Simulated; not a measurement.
Values are calculated unless marked as measured or tabulated.
As4+, 29 electrons, occupied as [Ar] 3d10 4s1. Level of theory: scalar-relativistic Kohn-Sham, exchange-only LDA, spin-polarised, spherical densities, point nucleus; open shells are filled with parallel spins first (a radial shooting solver on a logarithmic mesh with Libxc functionals).

Unscreened Slater integrals over Kohn-Sham orbitals (cm^-1). They are taken over the spin-up orbitals. Empty in this configuration: 4p.

| integral | value |
|---|---|
| F0(4s,4s) | 117630 |
| F0(4s,3d) | 147940 |
| G2(4s,3d) | 15206 |
| F0(4s,3p) | 149370 |
| G1(4s,3p) | 11008 |
| F0(4s,3s) | 149810 |
| G0(4s,3s) | 8088.8 |
| F0(4s,4p) | 110240 |
| G1(4s,4p) | 74712 |
| F0(3d,3d) | 301290 |
| F2(3d,3d) | 141930 |
| F4(3d,3d) | 88801 |
| F0(3d,3p) | 309600 |
| F2(3d,3p) | 147480 |
| G1(3d,3p) | 180020 |
| G3(3d,3p) | 110560 |
| F0(3d,3s) | 313660 |
| G2(3d,3s) | 136990 |
| F0(3d,4p) | 133380 |
| F2(3d,4p) | 31220 |
| G1(3d,4p) | 11761 |
| G3(3d,4p) | 10657 |
| F0(3p,3p) | 321110 |
| F2(3p,3p) | 160470 |
| F0(3p,3s) | 325220 |
| G1(3p,3s) | 214860 |
| F0(3p,4p) | 134490 |
| F2(3p,4p) | 28785 |
| G0(3p,4p) | 7637.7 |
| G2(3p,4p) | 8855.4 |
| F0(3s,3s) | 329780 |
| F0(3s,4p) | 134800 |
| G1(3s,4p) | 8522.2 |
| F0(4p,4p) | 104310 |
| F2(4p,4p) | 55865 |

Time and hardware: the calculation behind this took 0.17 s of wall time on one thread (processor not recorded).
